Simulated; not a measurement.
C I, 6 electrons, occupied as 1s1.5 2s2 2p2.5 (fractional occupations, a model configuration).

All-electron calculation, non-relativistic Kohn-Sham, PBEsol, spin-polarised, spherical densities, point nucleus; open shells are filled with parallel spins first. Program: a radial shooting solver on a logarithmic mesh with Libxc functionals.

Energy parts (hartree):
| part | energy |
|---|---|
| total | -32.61089 |
| kinetic | 32.47248 |
| electron-nucleus | -76.57174 |
| Hartree | 15.93400 |
| exchange-correlation | -4.44563 |

Orbitals (lengths in bohr, moments of r in powers of bohr; r(max) is where P^2 peaks; r(90%) holds 90 % of the orbital's charge):
orbital  occ.  eigenvalue (hartree)    <r^4>  r(max)    <r^2>  r(90%)
1s up       1             -10.98922  0.02305  0.1712  0.09383   0.472
1s down   0.5             -10.56522  0.02384  0.1721  0.09531   0.476
2s up       1              -0.59225    13.20   1.140    2.602    2.34
2s down     1              -0.44785    17.89   1.182    2.964    2.52
2p up     2.5              -0.27541    24.22   1.053    3.117    2.67
2p down     0              -0.13878    55.73   1.146    4.457    3.23

The highest occupied level is 2p up at -7.494 eV. Summed over all electrons, <r^2> = 13.50 bohr^2, which gives a Langevin (diamagnetic) susceptibility term of -10.7 x 10^-6 cm^3/mol. Virial ratio -V/T = 2.00426. Spin moment in Bohr magnetons: 3. The density falls to 0.001 e/bohr^3 at r = 3.53 bohr. The electron density at the nucleus is 102 e/bohr^3. The spin density at the nucleus is 32.76 e/bohr^3 (1s 32.32, 2s 0.43), a Fermi contact field of 1.72e+03 T.

The calculation behind this took 0.05 s of wall time on one thread (processor not recorded).
